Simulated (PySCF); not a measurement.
Isomers of C5H12O2Si, from PBE0-D3(BJ)/def2-SVP geometry optimisation, gas phase (PySCF 2.14.0). One conformer each, no zero-point energy, no frequencies.

Question: Which isomer lies lowest at this level?
A. `[CH3:1][CH2:2][SiH:3]1[O:4][CH2:5][CH2:6][CH2:7][O:8]1` with C1–C2–Si3–O4 58°, C2–Si3–O4–C5 -150°, Si3–O4–C5–C6 48°, O4–C5–C6–C7 -59°, C5–C6–C7–O8 58°: A = 2789, B = 1284, C = 1164 MHz, dipole 1.17 D
B. `[CH3:1][O:2][SiH:3]([O:4][CH3:5])[CH:6]1[CH2:7][CH2:8]1` with C1–O2–Si3–O4 -54°, O2–Si3–O4–C5 164°, O2–Si3–C6–C7 -32°: A = 1997, B = 1370, C = 921.8 MHz, dipole 1.07 D
C. `[CH2:1]=[CH:2][O:3][SiH2:4][O:5][CH:6]([CH3:7])[CH3:8]` with C1–C2–O3–Si4 -8°, C2–O3–Si4–O5 -175°, O3–Si4–O5–C6 61°, Si4–O5–C6–C7 98°: A = 3975, B = 774.5, C = 724.4 MHz, dipole 1.14 D

Answer: A. That is `CC[SiH]1OCCCO1`, 26.2 kcal/mol below the next.

| SMILES | mapped SMILES | E (Eh) | relative (kcal/mol) | relative (kJ/mol) | dipole (D) |
| --- | --- | --- | --- | --- | --- |
| CC[SiH]1OCCCO1 | [CH3:1][CH2:2][SiH:3]1[O:4][CH2:5][CH2:6][CH2:7][O:8]1 | -636.92483 | 0.0 | 0.0 | 1.17 |
| C=CO[SiH2]OC(C)C | [CH2:1]=[CH:2][O:3][SiH2:4][O:5][CH:6]([CH3:7])[CH3:8] | -636.88313 | 26.2 | 109.5 | 1.14 |
| CO[SiH](OC)C1CC1 | [CH3:1][O:2][SiH:3]([O:4][CH3:5])[CH:6]1[CH2:7][CH2:8]1 | -636.87698 | 30.0 | 125.7 | 1.07 |

As drawn, the highest has a three-membered ring, which the lowest lacks.

Time and hardware: 3 timed runs behind this (PBE0-D3(BJ)/def2-SVP geometry optimisation; inputs of 20 atoms) took 2.8 to 5.1 min of wall time each, on one thread of AMD EPYC 7R43 or Arm Neoverse N1. The hosts were shared with other jobs.
